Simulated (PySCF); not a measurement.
Isomers of C4H9NOSi, one GFN2-xTB conformer each. Single-point energies are computed at PBE0/pcSseg-1 (PySCF, gas phase, no added dispersion term), electronic only.

Question: Rank them by PBE0/pcSseg-1 energy, lowest first (kcal/mol).
A. `[OH:1][SiH2:2]/[N:3]=[CH:4]\[CH:5]1[CH2:6][CH2:7]1` with H–O1–Si2–N3 -36°, O1–Si2–N3–C4 -141°, N3–C4–C5–C6 146°
B. `[CH2:1]=[N:2][C:3](=[CH2:4])[O:5][SiH2:6][CH3:7]` with C1–N2–C3–C4 179°, N2–C3–O5–Si6 173°, C3–O5–Si6–C7 -178°
C. `[CH2:1]=[CH:2][CH2:3][SiH2:4][NH:5][CH:6]=[O:7]` with C1–C2–C3–Si4 -99°, C2–C3–Si4–N5 -58°, C3–Si4–N5–C6 -179°, Si4–N5–C6–O7 0°
D. `[O:1]=[CH:2][C@@H:3]1[CH2:4][NH:5][SiH2:6][CH2:7]1` with O1–C2–C3–C4 7°, C2–C3–C4–N5 -163°, C3–C4–N5–Si6 30°, C4–N5–Si6–C7 -8°, N5–Si6–C7–C3 -16°
E. `[CH2:1]=[CH:2][SiH2:3][NH:4][C:5]([CH3:6])=[O:7]` with C1–C2–Si3–N4 24°, C2–Si3–N4–C5 180°, Si3–N4–C5–C6 -179°
F. `[CH2:1]=[CH:2][CH2:3][NH:4][C:5](=[O:6])[SiH3:7]` with C1–C2–C3–N4 129°, C2–C3–N4–C5 122°, C3–N4–C5–O6 1°

Answer: E (0.0), C (4.1), A (6.7), D (6.9), B (18.2), F (28.0).

Neighbours under 2.5 kcal/mol apart (O[SiH2]/N=C\C1CC1 and O=C[C@@H]1CN[SiH2]C1) can change places with a better method, another conformer or zero-point energy. GFN2-xTB itself gives, in the same order: 20.7, 25.0, 0.0, 19.5, 19.1, 42.5. GFN2-xTB puts O[SiH2]/N=C\C1CC1 lowest instead; measured from each level's own lowest isomer, the values differ by up to 20.9 kcal/mol (C=CC[SiH2]NC=O: 25.0 against 4.1).

Question: Which frontier levels, dipoles and rotational constants go with these structures?

Answer: 
| SMILES | HOMO (eV, PBE0/pcSseg-1) | LUMO (eV) | dipole (D) | A, B, C (MHz) |
| --- | --- | --- | --- | --- |
| C=C[SiH2]NC(C)=O | -7.54 | -0.51 | 3.76 | 4826, 1176, 968.2 |
| C=CC[SiH2]NC=O | -7.32 | -0.03 | 3.50 | 5374, 1024, 965.3 |
| O[SiH2]/N=C\C1CC1 | -6.93 | -0.57 | 2.98 | 7279, 889.3, 879.3 |
| O=C[C@@H]1CN[SiH2]C1 | -6.68 | -0.66 | 2.12 | 5032, 1424, 1206 |
| C=NC(=C)O[SiH2]C | -6.85 | -1.13 | 2.05 | 3893, 1357, 1025 |
| C=CCNC(=O)[SiH3] | -6.96 | -0.26 | 3.36 | 5710, 898.4, 818.3 |

Question: As an exercise, what shares would exp(−E/RT) give at 2000 K from these electronic energies alone (no entropy, no degeneracies)?

Answer: RT = 3.974 kcal/mol: C=C[SiH2]NC(C)=O 57.8 %, C=CC[SiH2]NC=O 20.8 %, O[SiH2]/N=C\C1CC1 10.6 %, O=C[C@@H]1CN[SiH2]C1 10.1 %, C=NC(=C)O[SiH2]C 0.6 %, C=CCNC(=O)[SiH3] 0.1 %.

Timing: 6 timed runs behind this (PBE0/pcSseg-1 NMR shielding; inputs of 16 atoms) needed 21 to 68 s of wall time each (median 44 s), on one thread of various Arm Neoverse and Intel Xeon processors. The hosts were shared with other jobs.
